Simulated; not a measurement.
Values are calculated unless marked as measured or tabulated.
Trend from Ac to Lr: ionisation energy by Delta-SCF between NIST ground configurations, and size. Level of theory: Dirac Kohn-Sham, PBE, spin-unpolarised, spherical densities, finite nucleus; open shells are shared between the two j in proportion to 2j + 1; Fermi nuclear charge, rms radius of each element as measured or else 0.836 A^(1/3) + 0.57 fm (a radial shooting solver on a logarithmic mesh with Libxc functionals).

Ac: configuration [Rn] 6d1 7s2; IE (eV) 5.114; NIST (eV) 5.380; kind exp.; -e(HOMO) (eV) 2.106 (6d5/2); outermost 7s1/2; <r> outermost (bohr) 4.35
Th: configuration [Rn] 6d2 7s2; IE (eV) 6.195; NIST (eV) 6.307; kind exp.; -e(HOMO) (eV) 2.884 (6d5/2); outermost 7s1/2; <r> outermost (bohr) 4.07
Pa: configuration [Rn] 5f2 6d1 7s2; IE (eV) 5.390; NIST (eV) 5.9; kind semi-emp.; -e(HOMO) (eV) 1.960 (5f7/2); outermost 7s1/2; <r> outermost (bohr) 4.14
U: configuration [Rn] 5f3 6d1 7s2; IE (eV) 5.410; NIST (eV) 6.194; kind exp.; -e(HOMO) (eV) 2.151 (6d5/2); outermost 7s1/2; <r> outermost (bohr) 4.07
Np: configuration [Rn] 5f4 6d1 7s2; IE (eV) 6.817; NIST (eV) 6.266; kind exp.; -e(HOMO) (eV) 2.082 (6d5/2); outermost 7s1/2; <r> outermost (bohr) 4.01
Pu: configuration [Rn] 5f6 7s2; IE (eV) 6.339; NIST (eV) 6.026; kind exp.; -e(HOMO) (eV) 1.480 (5f7/2); outermost 7s1/2; <r> outermost (bohr) 4.13
Am: configuration [Rn] 5f7 7s2; IE (eV) 6.403; NIST (eV) 5.974; kind exp.; -e(HOMO) (eV) 1.964 (5f7/2); outermost 7s1/2; <r> outermost (bohr) 4.08
Cm: configuration [Rn] 5f7 6d1 7s2; IE (eV) 5.228; NIST (eV) 5.992; kind exp.; -e(HOMO) (eV) 1.814 (6d5/2); outermost 7s1/2; <r> outermost (bohr) 3.83
Bk: configuration [Rn] 5f9 7s2; IE (eV) 6.534; NIST (eV) 6.198; kind exp.; -e(HOMO) (eV) 2.859 (5f7/2); outermost 7s1/2; <r> outermost (bohr) 3.99
Cf: configuration [Rn] 5f10 7s2; IE (eV) 6.602; NIST (eV) 6.282; kind exp.; -e(HOMO) (eV) 3.268 (5f7/2); outermost 7s1/2; <r> outermost (bohr) 3.94
Es: configuration [Rn] 5f11 7s2; IE (eV) 6.672; NIST (eV) 6.368; kind exp.; -e(HOMO) (eV) 3.649 (5f7/2); outermost 7s1/2; <r> outermost (bohr) 3.90
Fm: configuration [Rn] 5f12 7s2; IE (eV) 6.743; NIST (eV) 6.5; kind semi-emp.; -e(HOMO) (eV) 4.005 (5f7/2); outermost 7s1/2; <r> outermost (bohr) 3.85
Md: configuration [Rn] 5f13 7s2; IE (eV) 6.817; NIST (eV) 6.6; kind semi-emp.; -e(HOMO) (eV) 4.095 (7s1/2); outermost 7s1/2; <r> outermost (bohr) 3.81
No: configuration [Rn] 5f14 7s2; IE (eV) 6.892; NIST (eV) 6.626; kind exp.; -e(HOMO) (eV) 4.137 (7s1/2); outermost 7s1/2; <r> outermost (bohr) 3.77
Lr: configuration [Rn] 5f14 7s2 7p1; IE (eV) 4.017; NIST (eV) 4.96; kind exp.; -e(HOMO) (eV) 1.654 (7p3/2); outermost 7p3/2; <r> outermost (bohr) 5.54

Reference values: NIST Atomic Spectra Database (exp. = measured, semi-emp. = semi-empirical, theory = theoretical value adopted there). Spin polarisation and multiplet splitting are left out, so open shells lie too high by an amount that depends on their filling. Sharing an open shell by 2j + 1 raises it above the true ground level by a part of the spin-orbit splitting, which enters the differences from NIST.

Beside tabulated values, note that spin-unpolarised runs miss the spin-polarisation part of the exchange energy of open shells.

Run times: 30 timed runs behind this took 0.24 to 0.3 s of wall time each (median 0.27 s), on one thread (processor not recorded).
